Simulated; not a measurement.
Two structures, one formula

The two ends of one reaction step of CH₅ClOSi, singlet (PBE0-D4/def2-TZVP).

A:

Si1  (-1.139, -0.072, -0.127)
Cl2  (1.860, -2.117, 0.911)
O3  (-0.899, 1.501, -0.591)
C4  (0.393, 0.906, -0.233)
H5  (1.200, -1.082, 0.499)
H6  (-1.818, -0.296, 1.164)
H7  (-1.509, -1.035, -1.184)
H8  (1.070, 0.826, -1.082)
H9  (0.843, 1.369, 0.643)
(Å)

B:

Si1  (-1.008, -0.817, 0.213)
Cl2  (0.209, -2.385, 0.754)
O3  (-0.269, 0.609, 0.462)
C4  (0.913, 1.020, -0.193)
H5  (1.772, 0.439, 0.153)
H6  (-2.206, -0.833, 1.072)
H7  (-1.317, -1.017, -1.224)
H8  (0.827, 0.912, -1.280)
H9  (1.080, 2.072, 0.042)
(Å)

Computed with an electronic-structure code (basis: def2-TZVPP); correlated methods freeze the cores. B3LYP uses VWN-RPA correlation.

**Question.** Which structure is lower at CCSD(T), and by how much? (An estimate is asked for; the value comes from the calculation.)

**Answer.** Computed: B, by 67.74 kcal/mol (electronic energy, against the other). By their contacts, A is a complex of CH₄OSi ([CH2]1[O][SiH2]1) + HCl and B is CH₅ClOSi ([CH3][O][SiH2][Cl]).

All methods give the same order:

```tsv
method	E(B) − E(A) (kcal/mol)
SPW92	-64.58
PBE-D4	-62.58
BLYP-D4	-64.21
r2SCAN-D4	-67.01
B97M-V	-67.31
PBE0-D4	-67.30
B3LYP-D4	-68.11
r2SCAN0-D4	-70.12
BHLYP-D4	-73.70
CAM-B3LYP-D4	-69.95
wB97X-V	-69.18
wB97M-V	-68.55
B2PLYP	-68.41
PBE-QIDH	-70.12
RPA on PBE	-65.64
HF	-78.10
MP2	-68.73
CCSD	-69.38
CCSD(T)	-67.74
```

T1 diagnostic: at most 0.013.

Labels in which every atom is bracketed show which atoms are joined, not bond orders.

For scale, one of the runs: CCSD(T)/def2-TZVPP, 216 basis functions, launched by `dft run in.yaml --threads 4 --pin off --events-out ev --progress --plain --max-ram 9574MiB`. The run took 52 s on 4 CPU threads of an Arm Neoverse V2 (shared host), with 3.1 GiB of host memory at its peak.
